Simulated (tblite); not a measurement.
Species: C5H11NSi.
SMILES with atom numbers: `[CH3:1][N:2]([SiH3:3])[C@:4]12[CH2:5][C@H:6]1[CH2:7]2` (hydrogens: H8, H9, H10 on C1; H11, H12, H13 on Si3; H14, H15 on C5; H16 on C6; H17, H18 on C7)

Structure optimised with GFN2-xTB, isolated species.

**Question.** List the bond lengths, angles and torsions at this level.

**Answer.** 
```json
{"bond": "C1–N2", "length (pm)": "144.8"}
{"bond": "N2–Si3", "length (pm)": "172.1"}
{"bond": "N2–C4", "length (pm)": "139.3"}
{"bond": "C4–C5, C4–C7", "length (pm)": "150.3"}
{"bond": "C5–C6, C6–C7", "length (pm)": "150.0"}
{"bond": "C4–C6", "length (pm)": "147.8"}
{"bond": "C1–H8, C1–H9, C1–H10", "length (pm)": "109.2"}
{"bond": "Si3–H11, Si3–H12, Si3–H13", "length (pm)": "146.6"}
{"bond": "C5–H14, C7–H17", "length (pm)": "108.3"}
{"bond": "C5–H15, C7–H18", "length (pm)": "108.5"}
{"bond": "C6–H16", "length (pm)": "106.8"}
```

Bonds in one row agree within 1 pm and their mean is given. A selection of angles:
```json
{"angle": "N2–C1–H8", "degrees": "110.6"}
{"angle": "N2–C1–H10", "degrees": "109.6"}
{"angle": "H8–C1–H9", "degrees": "108.2"}
{"angle": "H8–C1–H10", "degrees": "108.9"}
{"angle": "C1–N2–Si3", "degrees": "126.1"}
{"angle": "C1–N2–C4", "degrees": "113.6"}
{"angle": "Si3–N2–C4", "degrees": "120.3"}
{"angle": "N2–Si3–H11", "degrees": "110.7"}
{"angle": "N2–Si3–H12", "degrees": "110.1"}
{"angle": "N2–Si3–H13", "degrees": "105.1"}
{"angle": "H11–Si3–H12", "degrees": "108.7"}
{"angle": "H11–Si3–H13", "degrees": "111.2"}
{"angle": "N2–C4–C5", "degrees": "132.0"}
{"angle": "N2–C4–C6", "degrees": "136.0"}
{"angle": "C5–C4–C6", "degrees": "60.4"}
{"angle": "C5–C4–C7", "degrees": "96.1"}
{"angle": "C4–C5–C6", "degrees": "59.0"}
{"angle": "C4–C5–H14", "degrees": "117.3"}
{"angle": "C4–C5–H15", "degrees": "119.5"}
{"angle": "C6–C5–H14", "degrees": "117.6"}
{"angle": "C6–C5–H15", "degrees": "119.1"}
{"angle": "H14–C5–H15", "degrees": "113.8"}
{"angle": "C5–C6–C7", "degrees": "96.4"}
{"angle": "C5–C6–H16", "degrees": "131.8"}
{"angle": "C4–C6–C5", "degrees": "60.6"}
{"angle": "C4–C6–H16", "degrees": "135.8"}
```

Dihedral angles: C1–N2–C4–C5 -92° (anticlinal); N2–C4–C5–C6 -127° (anticlinal); C4–C5–C6–C7 -51° (synclinal); C5–C6–C7–C4 51° (synclinal); N2–C4–C6–C5 121° (anticlinal); N2–C4–C7–C6 127° (anticlinal).

The C–N distances run from 1.393 Å (N2–C4, drawn single) to 1.448 Å (C1–N2, drawn single), a spread of 0.055 Å. N2 (silicon-bound nitrogen) is planar (angles 126.1°, 120.3° and 113.6°, sum 360.0°, 0.00 Å off the plane of its three neighbours). The 5 C–C bonds span 1.478 Å (C4–C6, drawn single) to 1.503 Å (C4–C5, drawn single), a spread of 0.025 Å. Si3 (SiH3 silicon) is distorted tetrahedral (angles from 105.1° to 111.2°). The 3-membered ring C4–C5–C6 has internal angles of 59.0° to 60.6°. The 3-membered ring C4–C6–C7 has internal angles of 59.0° to 60.6°. Of the pairs four or more bonds apart, H15···H18 is among the closest relative to their van der Waals radii: 2.35 Å, 98 % of the sum of Bondi's values.

Point group: near Cs, missed by 0.11 Å at most; the miss may be what the optimiser left on a soft mode. GFN2-xTB frequencies show an imaginary mode (80i cm⁻¹), so the point is no minimum at that level. 2 starts were optimised and ended at 0.00 and 0.47 kcal/mol (GFN2-xTB); the lowest of these is shown.

All values are computed, not measured.

Wall-clock times with 18 atoms in the input: GFN2-xTB geometry optimisation, 0.83 s; GFN2-xTB harmonic vibrations run, 0.99 s. They ran on one thread of Arm Neoverse N1. The times give a sense of scale, and aren't a controlled comparison. The hosts were shared, so the times are rough.
